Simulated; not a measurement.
Polarisability of the radium ion Ra2+, [Rn], at imaginary frequency. All-electron calculation, scalar-relativistic Kohn-Sham, exchange-only LDA, spin-polarised, spherical densities, finite nucleus; Fermi nuclear charge, rms radius 5.7211 fm. Program: a radial shooting solver on a logarithmic mesh with Libxc functionals. Response by self-consistent Sternheimer equations with the Hartree and adiabatic exchange-only LDA kernel, the relativistic mass of each level held fixed and spin-orbit coupling left out.

w (hartree),alpha1(iw) (bohr^3),alpha2(iw) (bohr^5)
0.00266,14.11,71.21
0.0143,14.11,71.19
0.0360,14.08,71.09
0.0697,13.99,70.75
0.118,13.78,69.90
0.186,13.33,68.06
0.280,12.46,64.49
0.413,11.02,58.23
0.605,8.945,48.65
0.892,6.507,36.35
1.35,4.199,23.51
2.12,2.410,12.78
3.59,1.195,5.620
6.94,0.4522,1.825
17.5,0.1054,0.3319

Static values: alpha1 = 14.11 bohr^3 (2.091 angstrom^3; uncoupled 24.21), alpha2 = 71.21 bohr^5, alpha3 = 704.1 bohr^7. C6 = 127.3, C8 = 3345, triple-dipole C9 = 1281 atomic units. One-pole (London) frequency 4 C6 / (3 alpha1^2) = 0.852 hartree, against 1.009 for minus the highest occupied eigenvalue.

Cost: the calculation behind this needed 1.8 s on one thread (processor not recorded).
